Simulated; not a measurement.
Someone meant to run HF/3-21G on C2H8Si, singlet, geometry from GFN2-xTB.

Here is a job for the program.
Input:
```yaml
crystal:
  periodic: [false, false, false]
  atoms:
    - {symbol: Si, position_ang: [0.03546107, -0.43348006, -0.37037273]}
    - {symbol: C, position_ang: [1.45753028, 0.73873281, 0.08712166]}
    - {symbol: C, position_ang: [-1.52290395, 0.06040205, 0.59567275]}
    - {symbol: H, position_ang: [0.40740896, -1.81447085, -0.03255476]}
    - {symbol: H, position_ang: [-0.23071309, -0.34547884, -1.81294296]}
    - {symbol: H, position_ang: [1.21576604, 1.77029475, -0.15390745]}
    - {symbol: H, position_ang: [2.36525377, 0.48151727, -0.45044984]}
    - {symbol: H, position_ang: [1.68282158, 0.69510725, 1.14919776]}
    - {symbol: H, position_ang: [-2.35613024, -0.59304426, 0.35515928]}
    - {symbol: H, position_ang: [-1.82783780, 1.07758693, 0.36542227]}
    - {symbol: H, position_ang: [-1.36078226, 0.00239943, 1.66852748]}
basis:
  gaussian:
    orbitals: 3-21G.json
hamiltonian:
  xc: hf
total_charge: 0.5
```
The basis file holds 3-21G in the JSON format of the Basis Set Exchange.

It wrote (shortened):

```
Error: invalid value for `total_charge`: a molecule in open space takes a whole number
```

Find the mistake and give the fix.

The charge isn't a whole number. The program stops before any SCF cycle: `Error: invalid value for 'total_charge': a molecule in open space takes a whole number`. Mend: a whole number.
```diff
   xc: hf
-total_charge: 0.5
```
The mended run converges to -367.36480 Eh.
